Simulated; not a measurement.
# Nudged elastic band run: AlH8N3O

input.yaml

```yaml
crystal:
  periodic: [false, false, false]
  atoms:
    - { symbol: Al, position_ang: [0.22137, -0.315568, -0.095518] }
    - { symbol: O, position_ang: [1.470807, -0.091148, -1.298614] }
    - { symbol: "N", position_ang: [-1.293487, -1.242984, -0.471591] }
    - { symbol: "N", position_ang: [0.734458, -0.374628, 1.645186] }
    - { symbol: H, position_ang: [0.170511, 2.118496, -0.974152] }
    - { symbol: "N", position_ang: [-0.397089, 1.629554, -0.278714] }
    - { symbol: H, position_ang: [2.007584, -0.841275, -1.571139] }
    - { symbol: H, position_ang: [-1.63288, -1.373698, -1.421423] }
    - { symbol: H, position_ang: [-1.568921, -2.056264, 0.073079] }
    - { symbol: H, position_ang: [0.213351, -0.865888, 2.366469] }
    - { symbol: H, position_ang: [1.713591, -0.353781, 1.918914] }
    - { symbol: H, position_ang: [-0.254819, 2.062929, 0.636078] }
    - { symbol: H, position_ang: [-1.384376, 1.704354, -0.528574] }
basis:
  gaussian: { orbitals: def2-SVP }
hamiltonian:
  xc: b3lyp
neb:
  order_check: false
  images: 7
  f_tol: 0.2
  max_iterations: 60
  final_atoms:
    - { symbol: Al, position_ang: [-0.07405825, -0.15484999, 0.22846184] }
    - { symbol: O, position_ang: [1.48580571, 0.19855574, -1.01180559] }
    - { symbol: "N", position_ang: [-1.14498793, -1.34927428, -0.59090451] }
    - { symbol: "N", position_ang: [0.74918693, -0.55034392, 1.77288706] }
    - { symbol: H, position_ang: [0.98691871, 1.0775536, -1.1146278] }
    - { symbol: "N", position_ang: [-0.50220425, 1.60363408, -0.24733587] }
    - { symbol: H, position_ang: [1.38803011, -0.28898535, -1.844547] }
    - { symbol: H, position_ang: [-2.04547453, -1.12770133, -1.00505833] }
    - { symbol: H, position_ang: [-1.09271641, -2.35032341, -0.42679438] }
    - { symbol: H, position_ang: [0.2773711, -0.84681131, 2.62089585] }
    - { symbol: H, position_ang: [1.72557483, -0.3606854, 1.9747251] }
    - { symbol: H, position_ang: [-0.41827398, 2.34737053, 0.44473953] }
    - { symbol: H, position_ang: [-1.33507203, 1.80196004, -0.8006349] }
  initial_path:
    images:
      - { positions_ang: [[0.22137, -0.315568, -0.095518], [1.470807, -0.091148, -1.298614], [-1.293487, -1.242984, -0.471591], [0.734458, -0.374628, 1.645186], [0.170511, 2.118496, -0.974152], [-0.397089, 1.629554, -0.278714], [2.007584, -0.841275, -1.571139], [-1.63288, -1.373698, -1.421423], [-1.568921, -2.056264, 0.073079], [0.213351, -0.865888, 2.366469], [1.713591, -0.353781, 1.918914], [-0.254819, 2.062929, 0.636078], [-1.384376, 1.704354, -0.528574]] }
      - { positions_ang: [[0.15589042, -0.34697182, -0.00426712], [1.47833995, -0.00702755, -1.25190659], [-1.28253576, -1.30863984, -0.47399113], [0.73863568, -0.43711184, 1.69506915], [0.28417932, 1.8749638, -0.94546243], [-0.41123893, 1.64450352, -0.27880178], [1.87708279, -0.63008665, -1.68684131], [-1.64525739, -1.37930121, -1.41273585], [-1.5991944, -2.11209542, 0.05312692], [0.25411199, -0.91184933, 2.44511818], [1.70273578, -0.32881819, 1.95025599], [-0.2349323, 2.16504255, 0.55033761], [-1.31771716, 1.77749098, -0.63990064]] }
      - { positions_ang: [[0.09041085, -0.37837565, 0.08698377], [1.48587291, 0.0770929, -1.20519917], [-1.27158453, -1.37429567, -0.47639127], [0.74281336, -0.49959568, 1.7449523], [0.39784765, 1.63143161, -0.91677286], [-0.42538885, 1.65945303, -0.27888957], [1.74658158, -0.4188983, -1.80254362], [-1.65763478, -1.38490442, -1.4040487], [-1.62946781, -2.16792685, 0.03317485], [0.29487298, -0.95781067, 2.52376735], [1.69188056, -0.30385537, 1.98159797], [-0.2150456, 2.26715611, 0.46459723], [-1.25105832, 1.85062796, -0.75122727]] }
      - { positions_ang: [[0.02493127, -0.40977947, 0.17823465], [1.49340586, 0.16121335, -1.15849176], [-1.26063329, -1.43995151, -0.4787914], [0.74699104, -0.56207952, 1.79483545], [0.51151597, 1.38789941, -0.88808329], [-0.43953878, 1.67440255, -0.27897735], [1.61608037, -0.20770995, -1.91824594], [-1.67001216, -1.39050764, -1.39536154], [-1.65974121, -2.22375827, 0.01322277], [0.33563398, -1.003772, 2.60241653], [1.68102534, -0.27889256, 2.01293996], [-0.1951589, 2.36926966, 0.37885684], [-1.18439948, 1.92376494, -0.86255391]] }
      - { positions_ang: [[-0.04054831, -0.44118329, 0.26948553], [1.50093882, 0.2453338, -1.11178435], [-1.24968206, -1.50560734, -0.48119154], [0.75116872, -0.62456336, 1.8447186], [0.6251843, 1.14436722, -0.85939372], [-0.4536887, 1.68935206, -0.27906514], [1.48557916, 0.0034784, -2.03394825], [-1.68238955, -1.39611085, -1.38667439], [-1.69001462, -2.2795897, -0.00672931], [0.37639497, -1.04973333, 2.68106571], [1.67017012, -0.25392974, 2.04428194], [-0.1752722, 2.47138322, 0.29311646], [-1.11774065, 1.99690192, -0.97388054]] }
      - { positions_ang: [[-0.04892579, -0.36959997, 0.25922961], [1.49715554, 0.23363928, -1.08678966], [-1.22350852, -1.46652408, -0.50861978], [0.75067327, -0.6060085, 1.82676072], [0.7156179, 1.12766381, -0.92320224], [-0.46581759, 1.66792257, -0.27113282], [1.4611919, -0.06963754, -1.98659794], [-1.7731608, -1.32900847, -1.29127038], [-1.54069007, -2.29727313, -0.11174558], [0.351639, -0.99900283, 2.66602324], [1.6840213, -0.28061866, 2.02689273], [-0.23602265, 2.44038005, 0.33102223], [-1.17207349, 1.94816645, -0.93056913]] }
      - { positions_ang: [[-0.05730328, -0.29801664, 0.24897369], [1.49337226, 0.22194477, -1.06179497], [-1.19733499, -1.42744081, -0.53604802], [0.75017782, -0.58745364, 1.80880283], [0.80605151, 1.11096041, -0.98701076], [-0.47794648, 1.64649307, -0.26320051], [1.43680464, -0.14275347, -1.93924762], [-1.86393204, -1.26190609, -1.19586636], [-1.39136552, -2.31495656, -0.21676184], [0.32688303, -0.94827232, 2.65098078], [1.69787248, -0.30730757, 2.00950352], [-0.29677309, 2.40937688, 0.368928], [-1.22640634, 1.89943098, -0.88725772]] }
      - { positions_ang: [[-0.06568077, -0.22643331, 0.23871776], [1.48958898, 0.21025026, -1.03680028], [-1.17116146, -1.38835755, -0.56347627], [0.74968238, -0.56889878, 1.79084495], [0.89648511, 1.094257, -1.05081928], [-0.49007536, 1.62506358, -0.25526819], [1.41241737, -0.21586941, -1.89189731], [-1.95470329, -1.19480371, -1.10046235], [-1.24204097, -2.33263999, -0.32177811], [0.30212706, -0.89754182, 2.63593831], [1.71172366, -0.33399649, 1.99211431], [-0.35752354, 2.3783737, 0.40683376], [-1.28073918, 1.85069551, -0.84394631]] }
      - { positions_ang: [[-0.07405825, -0.15484999, 0.22846184], [1.48580571, 0.19855574, -1.01180559], [-1.14498793, -1.34927428, -0.59090451], [0.74918693, -0.55034392, 1.77288706], [0.98691871, 1.0775536, -1.1146278], [-0.50220425, 1.60363408, -0.24733587], [1.38803011, -0.28898535, -1.844547], [-2.04547453, -1.12770133, -1.00505833], [-1.09271641, -2.35032341, -0.42679438], [0.2773711, -0.84681131, 2.62089585], [1.72557483, -0.3606854, 1.9747251], [-0.41827398, 2.34737053, 0.44473953], [-1.33507203, 1.80196004, -0.8006349]] }
```

Launched with:

```bash
$ dft run input.yaml --threads 2 --pin off --max-ram 3072MiB --backend cpu --events-out ev --progress --plain --runs-dir out
```

Output, in part (warnings, iteration lines, the closing report on the highest movable image, with atoms numbered from 0):

```
NEB end point (image 0): max|allowed force component| = 2.297e-2 eV/Å (the criterion of neb.relax_end_points is 4.000e-2)
NEB end point (image 8): max|allowed force component| = 2.784e-2 eV/Å (the criterion of neb.relax_end_points is 4.000e-2)
NEB iter   1: max|band force component| = 1.099e1 eV/Å  barrier→ = 1.7285 eV  barrier← = 0.8676 eV  Δτ_max = 0.1959 Å  (229 SCF iters)
NEB iter   2: max|band force component| = 1.772e0 eV/Å  barrier→ = 1.1079 eV  barrier← = 0.2470 eV  Δτ_max = 0.1996 Å  (194 SCF iters)
NEB iter   3: max|band force component| = 2.201e0 eV/Å  barrier→ = 1.0089 eV  barrier← = 0.1480 eV  Δτ_max = 0.0949 Å  (192 SCF iters)
NEB iter   4: max|band force component| = 9.735e-1 eV/Å  barrier→ = 0.9693 eV  barrier← = 0.1084 eV  Δτ_max = 0.1003 Å  (180 SCF iters)
NEB iter   5: max|band force component| = 5.388e-1 eV/Å  barrier→ = 0.9404 eV  barrier← = 0.0796 eV  Δτ_max = 0.0998 Å  (184 SCF iters)
NEB iter   6: max|band force component| = 7.915e-1 eV/Å  barrier→ = 0.9349 eV  barrier← = 0.0741 eV  Δτ_max = 0.0500 Å  (182 SCF iters)
NEB iter   7: max|band force component| = 4.873e-1 eV/Å  barrier→ = 0.9324 eV  barrier← = 0.0715 eV  CI = image 6  Δτ_max = 0.0500 Å  (174 SCF iters)
NEB iter   8: max|band force component| = 3.478e-1 eV/Å  barrier→ = 0.9290 eV  barrier← = 0.0681 eV  CI = image 6  Δτ_max = 0.0994 Å  (179 SCF iters)
NEB iter   9: max|band force component| = 4.887e-1 eV/Å  barrier→ = 0.9146 eV  barrier← = 0.0538 eV  CI = image 6  Δτ_max = 0.0499 Å  (181 SCF iters)
NEB iter  10: max|band force component| = 4.062e-1 eV/Å  barrier→ = 0.9104 eV  barrier← = 0.0496 eV  CI = image 6  Δτ_max = 0.0499 Å  (176 SCF iters)
NEB iter  11: max|band force component| = 3.773e-1 eV/Å  barrier→ = 0.9064 eV  barrier← = 0.0456 eV  CI = image 6  Δτ_max = 0.0995 Å  (176 SCF iters)
NEB iter  12: max|band force component| = 3.880e-1 eV/Å  barrier→ = 0.9007 eV  barrier← = 0.0399 eV  CI = image 6  Δτ_max = 0.1966 Å  (183 SCF iters)
NEB iter  13: max|band force component| = 1.588e-1 eV/Å  barrier→ = 0.8987 eV  barrier← = 0.0379 eV  CI = image 6  Δτ_max = 0.0000 Å  (369 SCF iters)
Total energy: -13241.39502434 eV, -486.6122918046 hartree
Atom 0 at    -0.023061    -0.226637     0.197264 Å, force    -0.013812     0.011258    -0.005712 eV/Å
Atom 1 at     1.461491     0.239696    -0.977346 Å, force     0.005659    -0.005487     0.016006 eV/Å
Atom 2 at    -1.214970    -1.364107    -0.516687 Å, force     0.045028     0.009393     0.007542 eV/Å
Atom 3 at     0.743303    -0.557663     1.781292 Å, force     0.010786     0.019411    -0.038256 eV/Å
Atom 4 at     0.787191     1.148195    -0.994571 Å, force    -0.020025    -0.017288    -0.039176 eV/Å
Atom 5 at    -0.424668     1.582314    -0.332474 Å, force     0.010566     0.011819     0.039182 eV/Å
Atom 6 at     1.519726    -0.192958    -1.839969 Å, force    -0.000422     0.007993     0.004153 eV/Å
Atom 7 at    -2.077657    -1.109174    -0.985973 Å, force    -0.009520    -0.015043    -0.000755 eV/Å
Atom 8 at    -1.183826    -2.369297    -0.378329 Å, force    -0.031892    -0.007590    -0.012942 eV/Å
Atom 9 at     0.264679    -0.878347     2.615688 Å, force    -0.000624     0.000856     0.005874 eV/Å
Atom 10 at     1.724143    -0.392673     1.982451 Å, force     0.002647    -0.012030     0.028749 eV/Å
Atom 11 at    -0.333232     2.331653     0.353597 Å, force    -0.006635     0.004054     0.001725 eV/Å
Atom 12 at    -1.243018     1.789098    -0.904943 Å, force     0.008243    -0.007347    -0.006389 eV/Å
Dipole moment:    -0.145413     0.155369    -0.276438 e Å
```

It converged. The threshold of 0.2 eV/Å is loose, so the images may lie well off the minimum-energy path. Another band between the same ends (7 images) ends at a top of the same energy, where a vibrational analysis finds 1 clearly imaginary mode. The orbitals stay closed-shell, which can raise the energy where a bond breaks towards radicals; this wasn't checked here.

Final band (atoms are numbered from 1 in the order of the input):

| image | path coordinate (Å) | energy (eV) | H5–N6 (Å) | O2–H5 (Å) |
| --- | --- | --- | --- | --- |
| 0 | 0.00 | 0.00 | 1.02 | 2.58 |
| 1 | 0.38 | 0.01 | 1.02 | 2.45 |
| 2 | 0.77 | 0.05 | 1.02 | 2.27 |
| 3 | 1.15 | 0.11 | 1.03 | 2.11 |
| 4 | 1.53 | 0.22 | 1.04 | 1.89 |
| 5 | 1.92 | 0.50 | 1.11 | 1.54 |
| 6 | 2.31 | 0.90 | 1.45 | 1.13 |
| 7 | 2.52 | 0.87 | 1.67 | 1.04 |
| 8 | 2.74 | 0.86 | 1.80 | 1.02 |

The run took 4.7 min on 2 threads of Arm Neoverse V1 (shared host), peak memory 0.28 GiB.
